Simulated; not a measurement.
Values are calculated unless marked as measured or tabulated.
All-electron atom: Ra I in [Rn] 7s2.

Code: a radial shooting solver on a logarithmic mesh with Libxc functionals. Model: scalar-relativistic Kohn-Sham, BLYP, spin-unpolarised, spherical densities, point nucleus.

Energy parts (eV):
| part | energy |
|---|---|
| total | -679617.93 |
| kinetic | 786402.08 |
| electron-nucleus | -1709958.49 |
| Hartree | 255841.26 |
| exchange-correlation | -11902.79 |

Orbitals (lengths in bohr, moments of r in powers of bohr; <r^-3> diverges for s and p1/2; r(max) is where P^2 peaks):
| orbital | occ. | eigenvalue (eV) | <1/r> | <r> | <r^-3> | r(max) |
|---|---|---|---|---|---|---|
| 1s | 2 | -104253.0 | 113.8 | 0.01455 | - | 0.008770 |
| 2s | 2 | -19159.04 | 26.77 | 0.06116 | - | 0.05161 |
| 2p | 6 | -16135.11 | 22.83 | 0.05639 | 39450 | 0.04364 |
| 3s | 2 | -4752.011 | 9.896 | 0.1578 | - | 0.1458 |
| 3p | 6 | -3902.996 | 8.773 | 0.1611 | 9404 | 0.1476 |
| 3d | 10 | -3117.770 | 8.181 | 0.1463 | 1085 | 0.1204 |
| 4s | 2 | -1165.354 | 4.298 | 0.3438 | - | 0.3258 |
| 4p | 6 | -887.7170 | 3.815 | 0.3687 | 2410 | 0.3463 |
| 4d | 10 | -591.8951 | 3.443 | 0.3843 | 250.5 | 0.3502 |
| 4f | 14 | -272.1372 | 3.086 | 0.3877 | 54.33 | 0.3079 |
| 5s | 2 | -242.1683 | 1.894 | 0.7312 | - | 0.6882 |
| 5p | 6 | -159.2680 | 1.634 | 0.8255 | 527.9 | 0.7650 |
| 5d | 10 | -68.8640 | 1.322 | 0.9961 | 42.32 | 0.8813 |
| 6s | 2 | -34.7397 | 0.7801 | 1.673 | - | 1.516 |
| 6p | 6 | -16.3263 | 0.6114 | 2.100 | 74.63 | 1.833 |
| 6d | 0 | -1.1496 | 0.3019 | 4.355 | 1.758 | 3.060 |
| 7s | 2 | -3.1361 | 0.2641 | 4.732 | - | 4.035 |
| 7p | 0 | -0.8755 | 0.1729 | 7.196 | 4.637 | 5.889 |

The highest occupied level is 7s at -3.136 eV. The density falls to 0.001 e/bohr^3 at r = 5.49 bohr. For comparison, the ionisation energy in NIST's Atomic Spectra Database is 5.278 eV (measured). In exact Kohn-Sham theory the highest level is minus the ionisation energy, but local and semilocal functionals leave it too shallow, through self-interaction and a potential that decays too fast; potentials with the right tail come closer.

Beside tabulated values, note that scalar-relativistic runs lack spin-orbit coupling.

The run behind this took 0.25 s (wall time) on one thread (processor not recorded).
